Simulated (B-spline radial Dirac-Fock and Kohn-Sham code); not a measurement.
Calculated with an atomic code on a B-spline grid, using Dirac-Fock ΔSCF + Breit + QED. Correlation and solid-state effects are left out.

**Question.** An atom or ion in its tabulated ground configuration has these computed binding energies (the last is its least bound level). Which is it?

| level | binding energy (eV) |
| --- | --- |
| K | 16412.3 |
| L1 | 2524.0 |
| L2 | 2311.2 |
| L3 | 2243.7 |
| M2 | 555.5 |
| M3 | 544.1 |
| M4,5 | 411.3 |

**Answer.** Sr¹²⁺: Z = 38 with 26 electrons, [Ar] 3d8. The hydrogen-like estimate √(E/Ry) = 34.7 for the K level lies 3.3 below Z; the outermost level, at 411.3 eV, fixes the charge.

**Question.** An atom or ion in its tabulated ground configuration has these computed binding energies (the last is its least bound level). Which is it?

```
level  binding energy (eV)
   1s              42170.5
2p1/2               6623.5
2p3/2               6147.3
   3s               1693.9
3p1/2               1524.1
4p1/2                422.4
   5p                158.5
```

**Answer.** Pr¹⁰⁺: Z = 59 with 49 electrons, [Kr] 4d10 5s2 5p1. The hydrogen-like estimate √(E/Ry) = 55.7 for the K level lies 3.3 below Z (screening lowers it, relativity raises it); the outermost level, at 158.5 eV, fixes the charge.

**Question.** An atom or ion in its tabulated ground configuration has these computed binding energies (the last is its least bound level). Which is it?

| level | binding energy (eV) |
| --- | --- |
| K | 118768.1 |
| L3 | 17714.8 |
| N1 | 1613.8 |
| N2 | 1443.3 |
| O2 | 377.2 |
| O5 | 203.2 |
| O6,7 | 95.78 |

**Answer.** Np⁷⁺: Z = 93 with 86 electrons, [Xe] 4f14 5d10 5f1 6s2 6p5. The hydrogen-like estimate √(E/Ry) = 93.4 for the K level lies 0.4 above Z (screening lowers it, relativity raises it); the outermost level, at 95.78 eV, fixes the charge.

**Question.** An atom or ion in its tabulated ground configuration has these computed binding energies (the last is its least bound level). Which is it?

```
level  binding energy (eV)
2p1/2               6784.1
   3s               1643.4
3p1/2               1469.0
4p1/2                319.7
4d3/2                183.0
5p1/2                70.87
   4f                57.48
```

**Answer.** Nd⁴⁺: Z = 60 with 56 electrons, [Xe] 4f2.
